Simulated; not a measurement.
A run for the program: R-HF/def2-TZVPP on GaH5O (SMILES O.[GaH3]), atoms moved off the minimum.

Input:
```yaml
crystal:
  periodic: [false, false, false]
  atoms:
    - {symbol: Ga, position_ang: [-0.40859032, 0.24763521, -0.29414620]}
    - {symbol: H, position_ang: [-0.79683242, 0.62612352, 1.51696083]}
    - {symbol: H, position_ang: [0.39768257, 1.34173101, -1.18911353]}
    - {symbol: H, position_ang: [-1.22261948, -1.04592975, -0.41842416]}
    - {symbol: O, position_ang: [1.48522163, -0.88041931, 0.41601160]}
    - {symbol: H, position_ang: [2.23342400, -0.17352939, 0.57896710]}
    - {symbol: H, position_ang: [1.81511000, -1.21828671, -0.43799067]}
basis:
  gaussian:
    orbitals: def2-TZVPP
hamiltonian:
  xc: {name: HF}
scf: {lower_state_search: off}
output: {forces: true}
```

The head of its log:

```
WARN dft: RAYON_NUM_THREADS=1 ignored (pool sized by the plan → 1); use --threads N
Functional definition: HF
these checks for a lower state are left out or cut short: stability, starts, cluster_reference, orbital_swaps, neighbouring_geometries, increment
integrals: 0.05 GiB planned
959 factors; their error is unknown
mean field: 0.35 GiB planned
mean field evaluation 1: about -54447.2721 eV, gradient 3.0e1 eV
mean field evaluation 2: about -54448.6540 eV, gradient 1.9e1 eV
```

**Question.** What total energy does the run end on?

**Answer.** -2001.0028 hartree.
